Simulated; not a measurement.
Q: Pu23+, 71 electrons, occupied as [Xe] 4f14 5d3. All-electron calculation, Dirac Kohn-Sham, PBE, spin-unpolarised, spherical densities, point nucleus; open shells fill j = l - 1/2 first. Program: a radial shooting solver on a logarithmic mesh with Libxc functionals. Some entries of the table are withheld. Estimate them.

| orbital | occ. | eigenvalue (eV) | <r^2> (bohr^2) |
|---|---|---|---|
| 1s1/2 | 2 | -122659.8 | 0.0002456 |
| 2s1/2 | 2 | -23543.99 | (1) |
| 2p1/2 | 2 | -22730.32 | (2) |
| 2p3/2 | 4 | -18464.67 | (3) |
| 3s1/2 | 2 | -6389.166 | 0.02333 |
| 3p1/2 | 2 | -6021.342 | (4) |
| 3p3/2 | 4 | -5031.374 | (5) |
| 3d3/2 | 4 | (6) | 0.02020 |
| 3d5/2 | 6 | (7) | 0.02181 |
| 4s1/2 | 2 | -2040.760 | (8) |
| 4p1/2 | 2 | -1874.091 | 0.1065 |
| 4p3/2 | 4 | -1610.807 | 0.1329 |
| 4d3/2 | 4 | -1347.992 | 0.1308 |
| 4d5/2 | 6 | -1299.602 | 0.1389 |
| 4f5/2 | 6 | -954.2109 | 0.1286 |
| 4f7/2 | 8 | -941.1679 | 0.1323 |
| 5s1/2 | 2 | -838.9128 | 0.4206 |
| 5p1/2 | 2 | (9) | 0.4447 |
| 5p3/2 | 4 | (10) | 0.5335 |
| 5d3/2 | 3 | -591.3359 | 0.6003 |
| 5d5/2 | 0 | -578.4504 | 0.6278 |

A: 
(1) 2s1/2 <r^2> (bohr^2): 0.003607
(2) 2p1/2 <r^2> (bohr^2): 0.002476
(3) 2p3/2 <r^2> (bohr^2): 0.003639
(4) 3p1/2 <r^2> (bohr^2): 0.02093
(5) 3p3/2 <r^2> (bohr^2): 0.02701
(6) 3d3/2 eigenvalue (eV): -4457.910
(7) 3d5/2 eigenvalue (eV): -4259.487
(8) 4s1/2 <r^2> (bohr^2): 0.1071
(9) 5p1/2 eigenvalue (eV): -770.2225
(10) 5p3/2 eigenvalue (eV): -696.5590

Run time: the run behind this took 0.18 s (wall time) on one thread (processor not recorded).
